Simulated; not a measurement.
Dynamic dipole polarisability and lines of the actinium ion Ac+, [Rn] 7s2. Calculated with a radial shooting solver on a logarithmic mesh with Libxc functionals: scalar-relativistic Kohn-Sham, LB94 model potential, spin-polarised, spherical densities, finite nucleus; Fermi nuclear charge, rms radius of each element as measured or else 0.836 A^(1/3) + 0.57 fm. Time-dependent linear response with the Hartree and adiabatic LDA kernel, continuum included through the Sternheimer equations, no spin-orbit coupling, so fine structure and intercombination lines are absent. Lines are the poles of the dipole polarisability below minus the highest occupied eigenvalue, found on a grid refined at the orbital gaps; the lowest seven at most are given, and weak or close lines can be missed. The first line takes the name of the lowest orbital gap if no other gap lies below it; otherwise a line is named after a gap within 0.6 % of it, if that gap stands alone.

photon energy (eV),alpha (bohr^3)
0,83.08
0.211,83.22
1.055,86.78
1.899,96.61
2.742,118.4
3.586,174.6
4.430,490.3
5.274,-350.7
6.118,-106.9
6.962,-54.77
7.805,-31.19
8.649,422.5
9.493,-16.42
10.337,-37.92
11.181,-6.493
12.025,-2.186

Lines (eV, oscillator strength): 4.811 (257.7 nm, 7s-7p), f = 2.28; 8.654 (143.3 nm, 7s-8p), f = 0.0535; 10.331 (120.0 nm, 7s-9p), f = 0.00486. Higher lines, where found, are left out when the end of the mesh affects them. Those listed give 88 % of the static polarisability (sum of f/w^2). Orbital energy gaps for comparison: 7s-7p 4.171 eV; 7s-8p 8.677 eV; 7s-9p 10.344 eV. At laser wavelengths: 1550 nm 85.16, 1064 nm 87.65, 780 nm 92.07, 532 nm 105.6, 355 nm 164.6, 193 nm -81.70 bohr^3.

Time and hardware: the run behind this took 16 s of wall time on one thread (processor not recorded).
